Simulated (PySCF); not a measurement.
Te(F)(Et) (C₂H₅FTe), SMILES CC[Te]F.

Geometry: PBE0-D3(BJ)/def2-SVP. The def2 effective core potentials stand for the cores of Te; spin–orbit coupling is left out. Other conformers were not sampled.

Two levels are set side by side: TDDFT-PBE/def2-SVPD (PySCF) and TDDFT-ωB97X/def2-SVPD (PySCF). Vertical, same geometry. The lowest singlet is HOMO→LUMO 100 % with PBE and HOMO→LUMO 98 % with the other functional; states are paired by order. Differences are taken from unrounded values.

| quantity | TDDFT-PBE |
|---|---|
| lowest singlet excitation (eV) | 2.25 |
| lowest triplet excitation (TDA) (eV) | 1.52 |
| first bright state (f over 0.05) (eV) | 4.97 |
| its oscillator strength | 0.08 |

**Question.** These are the TDDFT-PBE values. What does TDDFT-ωB97X give? (The exact figures need the calculation; the answer reports its results.)

**Answer.** 
```json
[
 {"quantity": "lowest singlet excitation (eV)", "TDDFT-ωB97X": "2.33", "TDDFT-PBE minus TDDFT-ωB97X": "-0.08"},
 {"quantity": "lowest triplet excitation (TDA) (eV)", "TDDFT-ωB97X": "1.65", "TDDFT-PBE minus TDDFT-ωB97X": "-0.12"},
 {"quantity": "first bright state (f over 0.05) (eV)", "TDDFT-ωB97X": "6.00", "TDDFT-PBE minus TDDFT-ωB97X": "-1.03"},
 {"quantity": "its oscillator strength", "TDDFT-ωB97X": "0.17", "TDDFT-PBE minus TDDFT-ωB97X": "-0.10"}
]
```

Functionals without exact exchange tend to place singlet excitations lower, as here. Differences between two approximate levels are no errors against the true value.

Rough cost on one machine, each run with all the roots and properties that it gave: TDDFT-ωB97X against TDDFT-PBE about 7 times.
